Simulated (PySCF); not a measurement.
Isomers of C6H12N2Si.

All values: PBE0/pcSseg-1 (PySCF) at GFN2-xTB geometries, gas phase, one conformer each.

Problem. Rank by the highest Hirshfeld charge on any atom, lowest value first.
A. `[CH:1]#[C:2][CH2:3][C@@H:4]([CH2:5][N:6]=[CH2:7])[NH:8][SiH3:9]` with C2–C3–C4–C5 66°, C3–C4–C5–N6 -178°, C4–C5–N6–C7 119°, C3–C4–N8–Si9 -41°
B. `[CH2:1]=[N:2][SiH2:3][C@H:4]([CH3:5])[CH2:6][CH2:7][C:8]#[N:9]` with C1–N2–Si3–C4 122°, N2–Si3–C4–C5 -173°, Si3–C4–C6–C7 -69°, C4–C6–C7–C8 179°
C. `[CH2:1]=[CH:2][N:3]([CH3:4])[C@H:5]1[CH:6]=[N:7][SiH2:8][CH2:9]1` with C1–C2–N3–C4 7°, C2–N3–C5–C6 149°, N3–C5–C6–N7 140°, C6–N7–Si8–C9 -7°, N7–Si8–C9–C5 13°, N3–C5–C9–Si8 -139°
D. `[CH:1]1=[N:2][Si@H:3]([NH:4][CH:5]2[CH2:6][CH2:7][CH2:8]2)[CH2:9]1` with N2–Si3–N4–C5 174°, Si3–N4–C5–C6 105°, C1–N2–Si3–N4 123°, N4–C5–C6–C7 131°, C5–C6–C7–C8 -12°, C6–C7–C8–C5 12°

Solution. A (+0.338 e), B (+0.370 e), C (+0.380 e), D (+0.428 e).

Problem. Rank by the lowest IAO charge on any atom, lowest value first.
A. `[CH2:1]=[N:2][SiH2:3][C@H:4]([CH3:5])[CH2:6][CH2:7][C:8]#[N:9]` with C1–N2–Si3–C4 122°, N2–Si3–C4–C5 -173°, Si3–C4–C6–C7 -69°, C4–C6–C7–C8 179°
B. `[CH2:1]=[CH:2][N:3]([CH3:4])[C@H:5]1[CH:6]=[N:7][SiH2:8][CH2:9]1` with C1–C2–N3–C4 7°, C2–N3–C5–C6 149°, N3–C5–C6–N7 140°, C6–N7–Si8–C9 -7°, N7–Si8–C9–C5 13°, N3–C5–C9–Si8 -139°
C. `[CH:1]1=[N:2][Si@H:3]([NH:4][CH:5]2[CH2:6][CH2:7][CH2:8]2)[CH2:9]1` with N2–Si3–N4–C5 174°, Si3–N4–C5–C6 105°, C1–N2–Si3–N4 123°, N4–C5–C6–C7 131°, C5–C6–C7–C8 -12°, C6–C7–C8–C5 12°
D. `[CH:1]#[C:2][CH2:3][C@@H:4]([CH2:5][N:6]=[CH2:7])[NH:8][SiH3:9]` with C2–C3–C4–C5 66°, C3–C4–C5–N6 -178°, C4–C5–N6–C7 119°, C3–C4–N8–Si9 -41°

Solution. D (-0.678 e), C (-0.654 e), B (-0.580 e), A (-0.519 e).

Problem. Rank by dipole moment, lowest first.
A. `[CH:1]1=[N:2][Si@H:3]([NH:4][CH:5]2[CH2:6][CH2:7][CH2:8]2)[CH2:9]1` with N2–Si3–N4–C5 174°, Si3–N4–C5–C6 105°, C1–N2–Si3–N4 123°, N4–C5–C6–C7 131°, C5–C6–C7–C8 -12°, C6–C7–C8–C5 12°
B. `[CH2:1]=[N:2][SiH2:3][C@H:4]([CH3:5])[CH2:6][CH2:7][C:8]#[N:9]` with C1–N2–Si3–C4 122°, N2–Si3–C4–C5 -173°, Si3–C4–C6–C7 -69°, C4–C6–C7–C8 179°
C. `[CH2:1]=[CH:2][N:3]([CH3:4])[C@H:5]1[CH:6]=[N:7][SiH2:8][CH2:9]1` with C1–C2–N3–C4 7°, C2–N3–C5–C6 149°, N3–C5–C6–N7 140°, C6–N7–Si8–C9 -7°, N7–Si8–C9–C5 13°, N3–C5–C9–Si8 -139°
D. `[H]/[N:7]=[CH:6]/[CH2:5][C@@H:4]([CH2:3][C:2]#[CH:1])[NH:8][SiH3:9]` with C2–C3–C4–C5 68°, C3–C4–C5–C6 72°, C4–C5–C6–N7 -123°, C3–C4–N8–Si9 -83°
E. `[CH:1]#[C:2][CH2:3][C@@H:4]([CH2:5][N:6]=[CH2:7])[NH:8][SiH3:9]` with C2–C3–C4–C5 66°, C3–C4–C5–N6 -178°, C4–C5–N6–C7 119°, C3–C4–N8–Si9 -41°

Solution. C (1.30 D), D (1.48 D), E (1.82 D), A (2.77 D), B (5.79 D).

All values together:

| SMILES | μ (D) | HOMO (eV) | LUMO (eV) | lowest IAO charge (e) | highest IAO charge (e) | lowest Hirshfeld charge (e) | highest Hirshfeld charge (e) |
| --- | --- | --- | --- | --- | --- | --- | --- |
| C1=N[Si@H](NC2CCC2)C1 | 2.77 | -6.53 | -0.18 | -0.654 (N) | +1.123 (Si) | -0.293 (N) | +0.428 (Si) |
| C#CC[C@@H](CN=C)N[SiH3] | 1.82 | -6.78 | -0.40 | -0.678 (N) | +0.728 (Si) | -0.243 (N) | +0.338 (Si) |
| C=CN(C)[C@H]1C=N[SiH2]C1 | 1.30 | -5.77 | -0.61 | -0.580 (C) | +0.876 (Si) | -0.262 (N) | +0.380 (Si) |
| [H]/N=C/C[C@@H](CC#C)N[SiH3] | 1.48 | -6.90 | -0.10 | -0.674 (N) | +0.743 (Si) | -0.239 (N) | +0.343 (Si) |
| C=N[SiH2][C@H](C)CCC#N | 5.79 | -7.33 | -1.17 | -0.519 (N) | +0.867 (Si) | -0.246 (N) | +0.370 (Si) |

Conformers: `[CH:1]1=[N:2][Si@H:3]([NH:4][CH:5]2[CH2:6][CH2:7][CH2:8]2)[CH2:9]1` with N2–Si3–N4–C5 174°, Si3–N4–C5–C6 105°, C1–N2–Si3–N4 123°, N4–C5–C6–C7 131°, C5–C6–C7–C8 -12°, C6–C7–C8–C5 12°; `[CH:1]#[C:2][CH2:3][C@@H:4]([CH2:5][N:6]=[CH2:7])[NH:8][SiH3:9]` with C2–C3–C4–C5 66°, C3–C4–C5–N6 -178°, C4–C5–N6–C7 119°, C3–C4–N8–Si9 -41°; `[CH2:1]=[CH:2][N:3]([CH3:4])[C@H:5]1[CH:6]=[N:7][SiH2:8][CH2:9]1` with C1–C2–N3–C4 7°, C2–N3–C5–C6 149°, N3–C5–C6–N7 140°, C6–N7–Si8–C9 -7°, N7–Si8–C9–C5 13°, N3–C5–C9–Si8 -139°; `[H]/[N:7]=[CH:6]/[CH2:5][C@@H:4]([CH2:3][C:2]#[CH:1])[NH:8][SiH3:9]` with C2–C3–C4–C5 68°, C3–C4–C5–C6 72°, C4–C5–C6–N7 -123°, C3–C4–N8–Si9 -83°; `[CH2:1]=[N:2][SiH2:3][C@H:4]([CH3:5])[CH2:6][CH2:7][C:8]#[N:9]` with C1–N2–Si3–C4 122°, N2–Si3–C4–C5 -173°, Si3–C4–C6–C7 -69°, C4–C6–C7–C8 179°.

Timing: 5 timed runs behind this (PBE0/pcSseg-1 NMR shielding; inputs of 21 atoms) needed 48 to 85 s of wall time each (median 61 s), on one thread of various Arm Neoverse processors. The hosts were shared with other jobs.
